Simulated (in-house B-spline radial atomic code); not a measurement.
A calculation on No4+ (an excited or competing configuration): its settings, and results tabulated from the run. All numbers are computed (Dirac-Hartree-Fock, average of the jj configuration; Fermi nucleus of rms radius 5.89892 fm) with an all-electron radial atomic-structure program (B-spline basis), not measured.

In the input, a minus or plus after the letter marks the j = l - 1/2 or j = l + 1/2 subshell.

Command:
```bash
python run_scf.py task.json out
```
Settings (nuclear radius in fm, mass in u):
```
Z                102
configuration    1s2 2s2 2p6 3s2 3p6 3d10 4s2 4p6 4d10 4f14 5s2 5p6 5d-4 5d+5 5f-5 5f+7 6s2 6p6 8g+1
hamiltonian      dirac
method           hf
spin_polarised   False
nucleus          fermi
rms_radius       5.89892
atomic_mass      259.101
speed_of_light   137.035999084
```

Output (hartree, bohr):
```
 radial grid: 80 intervals, B-splines of order 8, outer radius 60 bohr

 iter        energy (Eh)    residual
    1      -36705.910311    2.65e+00
    2      -36722.470551    5.82e-01
    3      -36729.798550    1.77e-01
    4      -36730.222758    5.75e-02
    5      -36730.268788    1.53e-02
    6      -36730.273033    4.06e-03
    7      -36730.273367    1.10e-03
    8      -36730.273409    2.63e-04
    9      -36730.273410    6.33e-06
   10      -36730.273410    1.15e-06
   11      -36730.273410    4.81e-08

 total energy                    -36730.27341
 kinetic                           47938.1206
 electron-nucleus                 -97364.2058
 electron-electron                 12695.8118

 first-order corrections (not in the total)
   Gaunt                            61.6532
   retardation                      -6.4016
   frequency dependence             -1.6571
   self-energy                      54.0081
   Uehling                         -16.0269
   Wichmann-Kroll                    0.9474
   recoil                            0.0415

 orbital      occ     eigenvalue          <r>       <r^2>       <1/r>     <1/r^2>       r_max    small
 1s1/2      2.000     -5529.4257    0.0116198 0.000192865     149.405     66885.2    0.006638  1.63e-01
 2s1/2      2.000     -1085.5871    0.0478272  0.00278754     38.7706     11782.5     0.04112  3.92e-02
 2p1/2      2.000     -1050.1269    0.0381054  0.00187157     38.8084     3941.71     0.02837  3.95e-02
 2p3/2      4.000      -811.5432    0.0497607  0.00302278     25.7006     911.357     0.03866  3.18e-02
 3s1/2      2.000      -288.1544     0.125236   0.0181316     13.9042     2838.27      0.1169  1.37e-02
 3p1/2      2.000      -271.8545     0.116932    0.016111     13.8234     996.633      0.1075  1.37e-02
 3p3/2      4.000      -214.9328     0.137675   0.0220879     10.3509     234.986      0.1275  1.14e-02
 3d3/2      4.000      -189.8848     0.118157   0.0163982     10.2327     132.717     0.09737  1.13e-02
 3d5/2      6.000      -179.1875     0.124088   0.0179588     9.61477     113.786      0.1026  1.07e-02
 4s1/2      2.000       -81.3468     0.269876   0.0823821     5.94688     798.179      0.2591  5.14e-03
 4p1/2      2.000       -73.7012     0.266691   0.0811225     5.84097     278.977      0.2543  5.04e-03
 4p3/2      4.000       -57.9308     0.304869    0.105651     4.68454     67.9155      0.2913  4.23e-03
 4d3/2      4.000       -45.9614     0.298257    0.102477     4.50564       37.18      0.2781  3.99e-03
 4d5/2      6.000       -43.1638     0.309573    0.110193     4.28344     31.9354      0.2885  3.79e-03
 4f5/2      6.000       -27.4083     0.291441   0.0984858     4.04264     19.6569      0.2401  3.43e-03
 4f7/2      8.000       -26.6326     0.296586    0.101827     3.96183     18.7871      0.2446  3.34e-03
 5s1/2      2.000       -21.4557     0.548679    0.336543     2.68355     218.259      0.5261  1.77e-03
 5p1/2      2.000       -18.2013     0.564329     0.35765     2.57196     73.4601       0.536  1.67e-03
 5p3/2      4.000       -14.0020     0.642039    0.462568     2.14014     18.1759      0.6077  1.36e-03
 5d3/2      4.000        -9.1865     0.697788    0.552425     1.92305     8.99646      0.6405  1.14e-03
 5d5/2      5.000        -8.5587     0.724051    0.594792     1.83938      7.7616      0.6635  1.07e-03
 5f5/2      5.000        -3.0496      0.91994    0.994677     1.41532     3.39687      0.7587  6.73e-04
 5f7/2      7.000        -2.9042     0.947215     1.05645     1.37275     3.17206      0.7753  6.38e-04
 6s1/2      2.000        -5.1207      1.17587     1.54185     1.15462     47.8102       1.089  4.66e-04
 6p1/2      2.000        -3.9719      1.26782     1.79838     1.06136     14.8952       1.159  4.05e-04
 6p3/2      4.000        -3.1543      1.47684     2.43457    0.877179     3.48407       1.344  2.97e-04
 8g9/2      1.000        -0.1971      16.9594     325.909   0.0809412   0.0124539       19.33  5.63e-06
```

Time taken, with all properties: 1.9 s on 1 thread of Arm Neoverse V2, with other jobs on the host.

For the Dirac Hamiltonian the kinetic term is c α·p + (β - 1)c².
